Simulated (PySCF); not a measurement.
# Pa⁷⁸⁺: ionisation energy

Pa⁷⁸⁺ [Ne] 3s2 3p1 (2P) → Pa⁷⁹⁺ [Ne] 3s2 (1S), as a difference of total energies. Computed with PySCF 2.14 in an even-tempered Gaussian basis (16 s from 27 bohr⁻², ratio 2.5; 13 p from 35 bohr⁻², ratio 2.5; 4 d from 130 bohr⁻², ratio 2.7; 4 f from 200 bohr⁻², ratio 2.7), with the spin-free X2C one-electron Hamiltonian (Gaussian nucleus). Correlated levels: outer shells: 1s2 frozen; virtual orbitals above 40 to 60 times the deepest correlated orbital energy dropped. The calculations carry no spin-orbit coupling.

```csv
method,ionisation energy (eV)
UHF,10583.2
MP2 (outer shells),10584.0
SCS-MP2 (outer shells),10583.9
CCSD (outer shells),10584.0
CCSD(T) (outer shells),10584.0
```

A first-order spin-orbit estimate (lowest level to lowest level, LS coupling) adds 590.2 eV.

Breit and QED terms and the two-electron picture change are absent.

First order in ζ underestimates the shift of j = l − 1/2 levels at high Z.

For comparison: 11290 ± 120 eV (theoretical estimate listed by NIST; NIST Atomic Spectra Database, ionization energies).
